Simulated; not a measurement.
Reactions of C$_{2}$H$_{4}$O$_{2}$Si (`O=C1OC1[SiH3]`).

Isolated molecules relaxed with PBE0-D4/def2-TZVP; ΔE leaves out vibrations. CBS: MP2 limit from def2 TZ/QZ plus the TZ coupled-cluster correction, frozen cores. This one scheme is used for every species, atoms too. Open shells (•) are unrestricted, without spin–orbit coupling. Spin–orbit coupling would lower the free atoms: a little for C, O, Si. Elements past krypton have def2 core potentials. For Br, In outer-core shells are correlated without core-valence functions, so the limit isn't a true one: a few kJ/mol of doubt a bond, and 10 to 20 or more in all where bonds break to atoms. Scalar relativity is left out up to krypton. One conformer a species, not always the lowest.

| reaction | CCSD(T)/CBS(def2) (kJ/mol) |
| --- | --- |
| `O=C1OC1[SiH3]` + `CB[SiH2]Cl` → `CB[SiH]([SiH3])Cl` + `O=C1CO1` | -16 |
| `O=C1OC1[SiH3]` → `O=C1CO[SiH2]1` | -120 |
| `O=C1OC1[SiH3]` → `O=C1C[SiH]1O` | -101 |
| `O=C1OC1[SiH3]` + H–F → `O=C1OC1F` + SiH₄ | ? |
| `O=C1OC1[SiH3]` + `[SiH3]CS` → `[SiH3]C([SiH3])S` + `O=C1CO1` | -9 |
| `O=C1OC1[SiH3]` + `C=CN[SiH2]Cl` → `C=CN([SiH3])[SiH2]Cl` + `O=C1CO1` | ? |
| `O=C1OC1[SiH3]` → 2 C• + 4 H• + 2 O• + Si• | 3485 |
| `O=C1OC1[SiH3]` + H₂ → `O=C1CO1` + SiH₄ | -25 |
| `O=C1OC1[SiH3]` + `[OH][InH][Br]` → `[SiH3][O][InH][Br]` + `O=C1CO1` | -113 |
| `O=C1OC1[SiH3]` → `O=C1CO1` + `[SiH2]` | ? |

Q: Fill in the missing values. (Best estimate.)

A: The calculation gave: `O=C1OC1[SiH3]` + H–F → `O=C1OC1F` + SiH₄: +72.1 kJ/mol; `O=C1OC1[SiH3]` + `C=CN[SiH2]Cl` → `C=CN([SiH3])[SiH2]Cl` + `O=C1CO1`: -43.4 kJ/mol; `O=C1OC1[SiH3]` → `O=C1CO1` + `[SiH2]`: +231.0 kJ/mol.

Largest T1 diagnostic: 0.017, for `O=C1CO1`.

Wall times of runs on species here (2 to 14 atoms): PBE0-D4/def2-TZVP relaxation (17 runs), 0.15 s to 2 min each on 2 to 4 threads, plus one NVIDIA H100 GPU for one of the runs; PBE0-D4/def2-TZVP vibrational analysis (14 runs), 0.15 s to 3.1 min each on 2 to 4 threads. They ran on various AMD EPYC, Arm Neoverse and Intel Xeon processors (where recorded). Some hosts and some GPUs were shared, and the program was a development build.
